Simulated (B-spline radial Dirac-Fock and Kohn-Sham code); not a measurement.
## X-ray lines that fill the 2p3/2 vacancy in Cm⁺

System: Cm⁺ in the configuration 1s2 2s2 2p6 3s2 3p6 3d10 4s2 4p6 4d10 4f14 5s2 5p6 5d10 5f7 6s2 6p6 7s2.

The run's input, task.json:

```json
{"items": [{
  "Z": 96,
  "q": 1,
  "cfg": [[1, 0, 2], [2, 0, 2], [2, 1, 6], [3, 0, 2], [3, 1, 6], [3, 2, 10], [4, 0, 2], [4, 1, 6], [4, 2, 10], [4, 3, 14], [5, 0, 2], [5, 1, 6], [5, 2, 10], [5, 3, 7], [6, 0, 2], [6, 1, 6], [7, 0, 2]],
  "A": 247,
  "rrms": 5.8153,
  "do": ["binding", "quiet", "decay"],
  "holes": ["K", "L1", "L2", "L3", "M1", "M2", "M3", "M4", "M5", "N1", "N2", "N3", "N4", "N5", "N6", "N7"]
}]}
```

Command: `python xray_run.py task.json out`

Level of theory: one-electron (LDA, Dirac) transition rates at Dirac-Fock energies; a B-spline atomic structure program.

```csv
line,multipole,energy (eV),width (meV),share (%)
Lℓ (L3-M1),E1,12624.3,210,4.80
L3-M2,E2,13023.0,2.76,0.0632
L3-M3,E2,14122.9,2.53,0.0578
Lα2 (L3-M4),E1,14742.7,331,7.59
Lα1 (L3-M5),E1,14957.7,2910,66.6
Lβ6 (L3-N1),E1,17278.2,54.2,1.24
Lβ15 (L3-N4),E1,18045.4,67.3,1.54
Lβ2 (L3-N5),E1,18099.0,621,14.2
L3-N6,E2,18481.5,1.03,0.0236
L3-N7,E2,18495.4,5.66,0.130
Lβ7 (L3-O1),E1,18580.2,14.5,0.332
L3-O4,E1,18840.5,13.8,0.315
Lβ5 (L3-O5),E1,18851.4,127,2.91
L3-P1,E1,18914.6,3.02,0.0691
```

The listed lines hold 99.9 % of the radiative rate. The radiative width is 4.37 eV in the length form and 4.43 eV in the velocity form; the two differ because the transition energies are not eigenvalue differences of the potential that gave the orbitals.

Values without a named source are computed, but for edge energies of neutral atoms, which are taken from tables.
